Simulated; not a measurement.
## Nudged elastic band run: C₂H₆Cl₂Ga

Input:

```yaml
crystal:
  periodic: [false, false, false]
  atoms:
    - { symbol: Ga, position_ang: [0.206573, 0.145586, 0.449084] }
    - { symbol: H, position_ang: [0.37382, 1.701499, 0.276595] }
    - { symbol: Cl, position_ang: [1.537469, -1.217518, -0.627317] }
    - { symbol: C, position_ang: [-1.7209, -0.158116, -0.822389] }
    - { symbol: H, position_ang: [-1.8258, -1.23045, -0.578767] }
    - { symbol: H, position_ang: [-2.340721, 0.514804, -0.202001] }
    - { symbol: C, position_ang: [-1.44218, 0.226733, -2.233818] }
    - { symbol: H, position_ang: [-2.372842, 0.077288, -2.836852] }
    - { symbol: H, position_ang: [-1.166621, 1.294862, -2.340947] }
    - { symbol: H, position_ang: [-0.654265, -0.401218, -2.693076] }
    - { symbol: Cl, position_ang: [-0.515033, -0.675067, 2.339787] }
magnetization:
  spin_polarized: true
  initial_magnetization: 1
basis:
  gaussian: { orbitals: def2-SVP }
hamiltonian:
  xc: pbe
neb:
  order_check: false
  images: 7
  f_tol: 0.03
  max_iterations: 60
  final_atoms:
    - { symbol: Ga, position_ang: [0.20553694, 0.62616535, -0.13557056] }
    - { symbol: H, position_ang: [0.31405734, 0.37408789, 2.3504307] }
    - { symbol: Cl, position_ang: [1.88586285, -0.44597656, -1.10118445] }
    - { symbol: C, position_ang: [-1.63222825, 0.28006867, -0.97093104] }
    - { symbol: H, position_ang: [-1.99960816, -0.5763272, -0.36508847] }
    - { symbol: H, position_ang: [-2.26492716, 1.15789339, -0.73043159] }
    - { symbol: C, position_ang: [-1.56263631, -0.02950701, -2.46223717] }
    - { symbol: H, position_ang: [-2.56731805, -0.30314156, -2.85446114] }
    - { symbol: H, position_ang: [-1.21079009, 0.83982978, -3.05413313] }
    - { symbol: H, position_ang: [-0.87874966, -0.87379836, -2.67972755] }
    - { symbol: Cl, position_ang: [-0.20969946, -0.77089141, 2.7336334] }
  initial_path:
    images:
      - { positions_ang: [[0.206573, 0.145586, 0.449084], [0.37382, 1.701499, 0.276595], [1.537469, -1.217518, -0.627317], [-1.7209, -0.158116, -0.822389], [-1.8258, -1.23045, -0.578767], [-2.340721, 0.514804, -0.202001], [-1.44218, 0.226733, -2.233818], [-2.372842, 0.077288, -2.836852], [-1.166621, 1.294862, -2.340947], [-0.654265, -0.401218, -2.693076], [-0.515033, -0.675067, 2.339787]] }
      - { positions_ang: [[0.1603624, 0.0938481, 0.32979256], [0.30023089, 1.26484387, 0.65517869], [1.63294958, -0.9680614, -0.77236417], [-1.72030737, -0.10335815, -0.85791131], [-1.95442659, -1.12832462, -0.61095905], [-2.31651445, 0.63283396, -0.31412758], [-1.45296853, 0.19401536, -2.29188924], [-2.38914797, 0.02849115, -2.87615395], [-1.15423062, 1.24631321, -2.44586357], [-0.67328217, -0.46834417, -2.70524932], [-0.35316517, -0.51385431, 2.61984595]] }
      - { positions_ang: [[0.1141518, 0.04211021, 0.21050111], [0.22664178, 0.82818874, 1.03376239], [1.72843015, -0.7186048, -0.91741134], [-1.71971474, -0.04860029, -0.89343362], [-2.08305318, -1.02619925, -0.64315111], [-2.2923079, 0.75086392, -0.42625415], [-1.46375706, 0.16129772, -2.34996048], [-2.40545394, -0.0203057, -2.91545591], [-1.14184024, 1.19776442, -2.55078015], [-0.69229934, -0.53547033, -2.71742264], [-0.19129734, -0.35264163, 2.8999049]] }
      - { positions_ang: [[0.0679412, -0.00962769, 0.09120967], [0.15305267, 0.39153361, 1.41234608], [1.82391073, -0.4691482, -1.06245851], [-1.7191221, 0.00615756, -0.92895593], [-2.21167977, -0.92407387, -0.67534316], [-2.26810135, 0.86889387, -0.53838073], [-1.47454558, 0.12858008, -2.40803173], [-2.4217599, -0.06910255, -2.95475786], [-1.12944986, 1.14921563, -2.65569672], [-0.71131652, -0.6025965, -2.72959596], [-0.02942952, -0.19142894, 3.17996385]] }
      - { positions_ang: [[0.0217306, -0.06136559, -0.02808178], [0.07946356, -0.04512152, 1.79092978], [1.91939131, -0.2196916, -1.20750568], [-1.71852947, 0.06091542, -0.96447823], [-2.34030636, -0.8219485, -0.70753522], [-2.2438948, 0.98692383, -0.6505073], [-1.48533411, 0.09586244, -2.46610297], [-2.43806587, -0.1178994, -2.99405982], [-1.11705948, 1.10066684, -2.7606133], [-0.73033369, -0.66972267, -2.74176927], [0.13243831, -0.03021625, 3.4600228]] }
      - { positions_ang: [[0.06768219, 0.11051715, -0.05495397], [0.13811201, 0.05968083, 1.93080501], [1.91100919, -0.27626284, -1.18092538], [-1.69695417, 0.11570373, -0.96609144], [-2.25513181, -0.76054317, -0.62192353], [-2.24915289, 1.02966622, -0.67048837], [-1.50465966, 0.06452007, -2.46513652], [-2.47037892, -0.16420994, -2.95916015], [-1.14049213, 1.03545757, -2.83399326], [-0.76743768, -0.72074159, -2.72625884], [0.04690387, -0.21538504, 3.27842545]] }
      - { positions_ang: [[0.11363377, 0.28239988, -0.08182617], [0.19676045, 0.16448318, 2.07068024], [1.90262708, -0.33283408, -1.15434507], [-1.67537886, 0.17049205, -0.96770464], [-2.16995726, -0.69913785, -0.53631184], [-2.25441098, 1.07240861, -0.69046944], [-1.52398521, 0.03317771, -2.46417007], [-2.50269196, -0.21052048, -2.92426048], [-1.16392479, 0.97024831, -2.90737322], [-0.80454168, -0.77176051, -2.71074841], [-0.03863057, -0.40055383, 3.0968281]] }
      - { positions_ang: [[0.15958536, 0.45428262, -0.10869837], [0.2554089, 0.26928554, 2.21055547], [1.89424496, -0.38940532, -1.12776476], [-1.65380356, 0.22528036, -0.96931784], [-2.08478271, -0.63773252, -0.45070016], [-2.25966907, 1.115151, -0.71045052], [-1.54331076, 0.00183535, -2.46320362], [-2.53500501, -0.25683102, -2.88936081], [-1.18735744, 0.90503905, -2.98075317], [-0.84164567, -0.82277944, -2.69523798], [-0.12416501, -0.58572262, 2.91523075]] }
      - { positions_ang: [[0.20553694, 0.62616535, -0.13557056], [0.31405734, 0.37408789, 2.3504307], [1.88586285, -0.44597656, -1.10118445], [-1.63222825, 0.28006867, -0.97093104], [-1.99960816, -0.5763272, -0.36508847], [-2.26492716, 1.15789339, -0.73043159], [-1.56263631, -0.02950701, -2.46223717], [-2.56731805, -0.30314156, -2.85446114], [-1.21079009, 0.83982978, -3.05413313], [-0.87874966, -0.87379836, -2.67972755], [-0.20969946, -0.77089141, 2.7336334]] }
```

Launched with:

```bash
$ dft run input.yaml --threads 4 --pin off --max-ram 5120MiB --backend cpu --events-out ev --progress --plain --runs-dir out
```

Output, in part (warnings, iteration lines, the closing report on the highest movable image, with atoms numbered from 0):

```
NEB end point (image 0): max|allowed force component| = 2.146e-2 eV/Å (the criterion of neb.relax_end_points is 1.000e-2)
NEB end point (image 8): max|allowed force component| = 1.092e-2 eV/Å (the criterion of neb.relax_end_points is 1.000e-2)
NEB iter   1: max|band force component| = 1.173e1 eV/Å  barrier→ = 3.8380 eV  barrier← = 3.2352 eV  Δτ_max = 0.2000 Å  (547 SCF iters)
NEB iter   2: max|band force component| = 5.236e0 eV/Å  barrier→ = 1.7990 eV  barrier← = 1.1962 eV  Δτ_max = 0.2000 Å  (240 SCF iters)
NEB iter   3: max|band force component| = 2.455e0 eV/Å  barrier→ = 0.9391 eV  barrier← = 0.3363 eV  Δτ_max = 0.2000 Å  (245 SCF iters)
NEB iter   4: max|band force component| = 1.224e0 eV/Å  barrier→ = 0.8043 eV  barrier← = 0.2015 eV  Δτ_max = 0.2000 Å  (233 SCF iters)
NEB iter   5: max|band force component| = 5.076e-1 eV/Å  barrier→ = 0.8013 eV  barrier← = 0.1986 eV  Δτ_max = 0.2000 Å  (234 SCF iters)
NEB iter   6: max|band force component| = 6.551e-1 eV/Å  barrier→ = 0.8176 eV  barrier← = 0.2149 eV  Δτ_max = 0.1016 Å  (235 SCF iters)
NEB iter   7: max|band force component| = 5.895e-1 eV/Å  barrier→ = 0.7298 eV  barrier← = 0.1271 eV  CI = image 3  Δτ_max = 0.1008 Å  (231 SCF iters)
NEB iter   8: max|band force component| = 4.140e-1 eV/Å  barrier→ = 0.7551 eV  barrier← = 0.1524 eV  CI = image 3  Δτ_max = 0.2000 Å  (228 SCF iters)
NEB iter   9: max|band force component| = 5.303e-1 eV/Å  barrier→ = 0.7791 eV  barrier← = 0.1764 eV  CI = image 3  Δτ_max = 0.1007 Å  (233 SCF iters)
NEB iter  10: max|band force component| = 1.855e-1 eV/Å  barrier→ = 0.7731 eV  barrier← = 0.1704 eV  CI = image 3  Δτ_max = 0.0445 Å  (228 SCF iters)
NEB iter  11: max|band force component| = 4.758e-2 eV/Å  barrier→ = 0.7726 eV  barrier← = 0.1699 eV  CI = image 3  Δτ_max = 0.0359 Å  (231 SCF iters)
NEB iter  12: max|band force component| = 2.816e-2 eV/Å  barrier→ = 0.7724 eV  barrier← = 0.1697 eV  CI = image 3  Δτ_max = 0.0000 Å  (544 SCF iters)
Total energy: -79558.44867960 eV, -2923.7190623218 hartree
Atom 0 at     0.104442     0.138406     0.043817 Å, force     0.010474     0.000043    -0.002069 eV/Å
Atom 1 at     0.321548     0.852246     1.658690 Å, force    -0.004813    -0.006523     0.001819 eV/Å
Atom 2 at     1.910115    -0.858131    -0.677896 Å, force    -0.003399     0.002109     0.000454 eV/Å
Atom 3 at    -1.640483    -0.024191    -0.908688 Å, force    -0.006255     0.008091    -0.022044 eV/Å
Atom 4 at    -1.984929    -1.048197    -0.646574 Å, force     0.000029    -0.004713     0.003166 eV/Å
Atom 5 at    -2.341115     0.688762    -0.428916 Å, force     0.001002     0.001317     0.001301 eV/Å
Atom 6 at    -1.538092     0.178296    -2.421618 Å, force     0.010276     0.002157     0.016089 eV/Å
Atom 7 at    -2.522579     0.014530    -2.909752 Å, force    -0.003800    -0.002507     0.000583 eV/Å
Atom 8 at    -1.213770     1.206218    -2.683656 Å, force    -0.002338    -0.002689    -0.000484 eV/Å
Atom 9 at    -0.818266    -0.524269    -2.888167 Å, force    -0.002392    -0.000320    -0.000513 eV/Å
Atom 10 at    -0.197372    -0.345266     2.593058 Å, force     0.001216     0.003034     0.001697 eV/Å
Dipole moment:    -0.455753     0.244494    -0.259974 e Å
```

The forces met the threshold. A vibrational analysis at the climbing image gives one clearly imaginary mode, 352i cm⁻¹: a first-order saddle point.

Final band (atoms are numbered from 1 in the order of the input):

```tsv
image	path coordinate (Å)	energy (kcal/mol)	Ga1–H2 (Å)	Ga1–Cl11 (Å)	H2–Cl11 (Å)
0	0.00	0.0	1.57	2.18	3.27
1	0.82	1.4	1.57	2.18	3.12
2	1.64	11.6	1.70	2.27	2.38
3	2.46	17.8	1.78	2.61	1.61
4	2.95	14.8	2.10	2.97	1.36
5	3.44	14.1	2.34	3.28	1.33
6	3.93	14.0	2.37	3.26	1.33
7	4.43	13.9	2.41	3.24	1.32
8	4.92	13.9	2.50	3.22	1.32
```

The run took 3.3 min on 4 threads of Arm Neoverse V2, on a shared host, peak memory 0.26 GiB.
